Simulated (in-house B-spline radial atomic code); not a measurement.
**Hs III (Hs2+): [Ar] 3d10 4s2 (4p1/2)1 (4p3/2)4 4d10 4f14 5s2 5p6 5d10 5f14 6s2 6p6 6d5 7s2 (with a hole in an inner shell)**

All numbers are computed (Dirac-Hartree-Fock, average of the jj configuration; Fermi nucleus of rms radius 5.96664 fm) with a radial B-spline atomic code at the basis-set limit, not measured.

Screening seen three ways: the hydrogenic charge with the same mean radius, Z_r = [3n² - l(l+1)]/(2<r>), the one with the same energy, Z_e = n√(-2ε), and Slater's rules. Values are occupation-weighted means over j. An effective charge above Z reflects the relativistic contraction of the inner shells.

```json
{"shell": "1s", "electrons": "2", "ε (eV)": "-174590", "<r> (bohr)": "0.01052", "Z_r": "142.62", "Z_e": "113.28", "Slater": "107.70"}
{"shell": "2s", "electrons": "2", "ε (eV)": "-35136", "<r> (bohr)": "0.04317", "Z_r": "138.98", "Z_e": "101.64", "Slater": "103.85"}
{"shell": "2p", "electrons": "6", "ε (eV)": "-28201", "<r> (bohr)": "0.04235", "Z_r": "118.08", "Z_e": "91.05", "Slater": "103.85"}
{"shell": "3s", "electrons": "2", "ε (eV)": "-9465.9", "<r> (bohr)": "0.1138", "Z_r": "118.67", "Z_e": "79.13", "Slater": "96.75"}
{"shell": "3p", "electrons": "6", "ε (eV)": "-7552.8", "<r> (bohr)": "0.1206", "Z_r": "103.61", "Z_e": "70.68", "Slater": "96.75"}
{"shell": "3d", "electrons": "10", "ε (eV)": "-5868.6", "<r> (bohr)": "0.1133", "Z_r": "92.69", "Z_e": "62.31", "Slater": "86.85"}
{"shell": "4s", "electrons": "2", "ε (eV)": "-2727.6", "<r> (bohr)": "0.2441", "Z_r": "98.32", "Z_e": "56.64", "Slater": "80.60"}
{"shell": "4p", "electrons": "5", "ε (eV)": "-2013.4", "<r> (bohr)": "0.2724", "Z_r": "84.42", "Z_e": "48.66", "Slater": "80.60"}
{"shell": "4d", "electrons": "10", "ε (eV)": "-1465.1", "<r> (bohr)": "0.279", "Z_r": "75.28", "Z_e": "41.51", "Slater": "69.85"}
{"shell": "4f", "electrons": "14", "ε (eV)": "-934.74", "<r> (bohr)": "0.2658", "Z_r": "67.73", "Z_e": "33.15", "Slater": "58.45"}
{"shell": "5s", "electrons": "2", "ε (eV)": "-723.88", "<r> (bohr)": "0.4881", "Z_r": "76.83", "Z_e": "36.47", "Slater": "51.20"}
{"shell": "5p", "electrons": "6", "ε (eV)": "-506.71", "<r> (bohr)": "0.5513", "Z_r": "66.20", "Z_e": "30.51", "Slater": "51.20"}
{"shell": "5d", "electrons": "10", "ε (eV)": "-281.83", "<r> (bohr)": "0.632", "Z_r": "54.59", "Z_e": "22.76", "Slater": "37.85"}
{"shell": "6s", "electrons": "2", "ε (eV)": "-148.52", "<r> (bohr)": "1.021", "Z_r": "52.88", "Z_e": "19.82", "Slater": "19.35"}
{"shell": "6p", "electrons": "6", "ε (eV)": "-87.031", "<r> (bohr)": "1.25", "Z_r": "42.40", "Z_e": "15.17", "Slater": "19.35"}
{"shell": "5f", "electrons": "14", "ε (eV)": "-86.872", "<r> (bohr)": "0.7731", "Z_r": "40.74", "Z_e": "12.63", "Slater": "26.45"}
{"shell": "6d", "electrons": "5", "ε (eV)": "-31.234", "<r> (bohr)": "1.782", "Z_r": "28.62", "Z_e": "9.09", "Slater": "7.60"}
{"shell": "7s", "electrons": "2", "ε (eV)": "-27.88", "<r> (bohr)": "2.47", "Z_r": "29.76", "Z_e": "10.02", "Slater": "5.60"}
```

The least bound orbital is 7s1/2 at -27.88 eV, and it is also the most diffuse (<r> = 2.47 bohr). The part-filled 4p shell lies below the filled 7s shell in orbital energy.

For the 1s electron the small component carries 18.8 % of the norm, the zero-frequency Breit interaction raises the level by 911.8 eV, self-energy by 702.7 eV, and vacuum polarisation lowers it by 229.6 eV.

Cost: the calculation behind this took 1.4 s of wall time on one thread (processor not recorded).
